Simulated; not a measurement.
A nudged elastic band was laid between two geometries of C2H9ISi2 (14 atoms, charge 0, multiplicity 1).

Computed with RKS PBE-D4/def2-SVP.

```yaml
movable_images: 9
climbing_image: yes
spring: 5.0 eV/Å²
optimiser: quadratic models (default)
start_path: IDPP
force_threshold: 0.05 eV/Å
iteration_limit: 43
end_points: relaxed
```

Image 0:

```xyz
14
Properties=species:S:1:pos:R:3
Si -0.480 -0.989 1.691
C 0.995 -0.373 0.675
Si 0.652 -0.088 -1.160
C -0.773 1.144 -1.410
I -0.344 3.043 -0.421
H -1.622 -0.010 1.610
H -0.960 -2.315 1.160
H -0.104 -1.161 3.138
H 1.825 -1.107 0.770
H 1.354 0.584 1.112
H 0.236 -1.382 -1.816
H 1.871 0.441 -1.867
H -0.935 1.389 -2.477
H -1.728 0.794 -0.975
```

Image 10:

```xyz
14
Properties=species:S:1:pos:R:3
Si -0.619 -1.190 1.595
C 0.932 -0.411 0.838
Si 0.782 0.116 -0.978
C -0.622 1.380 -1.173
I -0.774 2.036 -3.246
H -1.756 -0.200 1.598
H -1.044 -2.390 0.790
H -0.372 -1.626 3.015
H 1.766 -1.144 0.914
H 1.229 0.470 1.448
H 0.474 -1.081 -1.835
H 2.063 0.747 -1.450
H -1.615 0.965 -0.913
H -0.457 2.298 -0.575
```

Task: What changes between the two ends?

Result: No bond is made or broken. The dihedral H12–Si3–C4–I5 goes from -66 to 58°.

Task: What energy profile does the band end with?

Result: It converged. The highest image is number 5 of 0 to 10, 3.3 kcal/mol above the first end and 2.2 kcal/mol above the last; the last end lies 1.2 kcal/mol above the first. A vibrational analysis at the climbing image gives one clearly imaginary mode, 63i cm⁻¹: a first-order saddle point.

| image | path coordinate (Å) | energy (kcal/mol) | dihedral H12–Si3–C4–I5 (°) |
| --- | --- | --- | --- |
| 0 | 0.00 | 0.0 | -66 |
| 1 | 0.55 | 0.2 | -58 |
| 2 | 1.11 | 0.9 | -46 |
| 3 | 1.66 | 2.0 | -31 |
| 4 | 2.22 | 3.0 | -16 |
| 5 | 2.77 | 3.3 | 0 |
| 6 | 3.23 | 3.1 | 13 |
| 7 | 3.69 | 2.5 | 26 |
| 8 | 4.15 | 1.8 | 38 |
| 9 | 4.61 | 1.3 | 49 |
| 10 | 5.07 | 1.2 | 58 |

Task: What is the geometry of the highest image?

Result: 
```xyz
14
Properties=species:S:1:pos:R:3:forces:R:3
Si -0.602 -1.230 1.571 0.00 0.00 0.00
C 0.914 -0.394 0.805 0.00 0.00 0.00
Si 0.757 0.068 -1.026 0.00 -0.01 0.01
C -0.690 1.299 -1.253 0.01 0.01 0.00
I -0.097 3.194 -2.152 0.00 0.00 0.00
H -1.794 -0.309 1.511 0.00 0.00 0.00
H -0.943 -2.486 0.815 0.00 0.00 0.00
H -0.357 -1.586 3.013 0.00 0.00 0.00
H 1.786 -1.074 0.918 0.00 0.00 0.00
H 1.152 0.527 1.383 0.00 0.00 0.00
H 0.457 -1.170 -1.832 0.00 0.00 0.00
H 2.041 0.666 -1.527 0.00 0.00 0.00
H -1.482 0.897 -1.913 0.00 0.00 0.00
H -1.154 1.568 -0.285 -0.01 0.00 0.01
```

Task: What are the harmonic wavenumbers there?

Result: 63i, 46, 104, 124, 169, 218, 432, 480, 525, 536, 596, 663, 706, 728, 748, 771, 835, 897, 913, 918, 918, 982, 993, 1037, 1059, 1326, 1349, 2149, 2155, 2162, 2167, 2174, 2980, 3030, 3043, 3105 cm⁻¹.

Run time: 4.7 min on 2 threads of Arm Neoverse V1 (shared host), peak memory 0.2 GiB.
